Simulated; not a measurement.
Reactions of `C[CH2][SnH2][SiH3]`.

Calculated with an electronic-structure code (gas phase, PBE0-D4/def2-TZVP geometries, no zero-point term in ΔE). CBS: MP2 limit from def2 TZ/QZ plus the TZ coupled-cluster correction, frozen cores. This one scheme is used for every species. Functionals use def2-TZVPP. Elements past krypton have def2 core potentials. For Ga, Sn outer-core shells are correlated without core-valence functions, which leaves a few kJ/mol of doubt a bond. Scalar relativity is left out up to krypton. One conformer a species, not always the lowest.

```csv
reaction,ωB97M-V (eV)
`C[CH2][SnH2][SiH3]` + `[BH2][GaH][OH]` → `[BH2][GaH][O]CC` + `[SiH3][SnH3]`,0.53
`C[CH2][SnH2][SiH3]` + NH₃ → `CCN` + `[SiH3][SnH3]`,0.46
`C[CH2][SnH2][SiH3]` + H–F → `C[CH2][SnH2][F]` + SiH₄,-0.43
`C[CH2][SnH2][SiH3]` + `[OH][GaH][F]` → `[F][GaH][O][SiH3]` + `C[CH2][SnH3]`,-0.80
`C[CH2][SnH2][SiH3]` + H–F → `F[CH2][SnH2][SiH3]` + CH₄,0.49
`C[CH2][SnH2][SiH3]` + `O=CBF` → `O=CB(F)[SiH3]` + `C[CH2][SnH3]`,0.50
`C[CH2][SnH2][SiH3]` + `N[SiH3]` → `[SiH3][NH][SnH2][SiH3]` + `CC`,-0.32
`C[CH2][SnH2][SiH3]` → `[SiH3][SnH3]` + `C=C`,1.26
`C[CH2][SnH2][SiH3]` + `[CH3][AlH2]` → `[CH3][AlH][SnH2][SiH3]` + `CC`,-0.79
`C[CH2][SnH2][SiH3]` → `C[CH2][SnH3]` + `[SiH2]`,2.66
```

(1) Give the CCSD(T)/CBS values in the same order. (Best estimate.)

Largest T1 diagnostic: 0.015, for `O=CB(F)[SiH3]`.

Results:

(1) The program gave: 0.64, 0.58, -0.34, -0.74, 0.64, 0.56, -0.32, 1.31, -0.79, 2.78 eV.

Wall-clock times of runs on species here: PBE0-D4/def2-TZVP vibrational analysis (18 runs), 0.9 s to 3.7 min each. They ran on 2 to 4 threads of various AMD EPYC, Arm Neoverse and Intel Xeon processors (where recorded), plus one NVIDIA H100 GPU for one of the runs. Some shared hosts and GPUs; development build.
